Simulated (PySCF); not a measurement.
Bonds (- single, = double, # triple, : aromatic): C1#C2 1.216 Å, C2-Ge3 1.904 Å, Ge3-Si4 2.383 Å. C1 carries H5; Ge3 carries H6, H7; Si4 carries H8, H9, H10.

Geometry: PBE0-D3(BJ)/def2-SVP; GIAO absolute shieldings from PySCF 2.14.0 with density-fitted response routines, gas phase, non-relativistic, averaged over equivalent atoms.

At KT3/pcSseg-2 (262 basis functions, 28 s wall time on 1 thread of an x86-64 server CPU, shared host):
```
    atoms  σ (ppm)
       C1     88.2
       C2    106.3
      Ge3   1608.3
      Si4    453.9
    H6/H7    27.07
H8/H9/H10    27.73
       H5    29.11
```

**Question.** Estimate the result of repeating the calculation with HF/pcSseg-2.

**Answer.** 
```csv
atoms,σ at HF/pcSseg-2,change
C1,81.1,-7.1
C2,107.0,+0.7
Ge3,1732.0,+123.7
Si4,471.2,+17.3
H6/H7,27.76,+0.69
H8/H9/H10,28.14,+0.41
H5,29.19,+0.08
```

The largest change is at Ge3 (germanium bonded to C, Si, 2 H). Cost: 262 basis functions, 21 s wall time on 1 thread of an Arm Neoverse V1, shared host.

Relativistic effects, spin–orbit coupling among them, are left out; they matter for Ge and for the light atoms bonded to it.
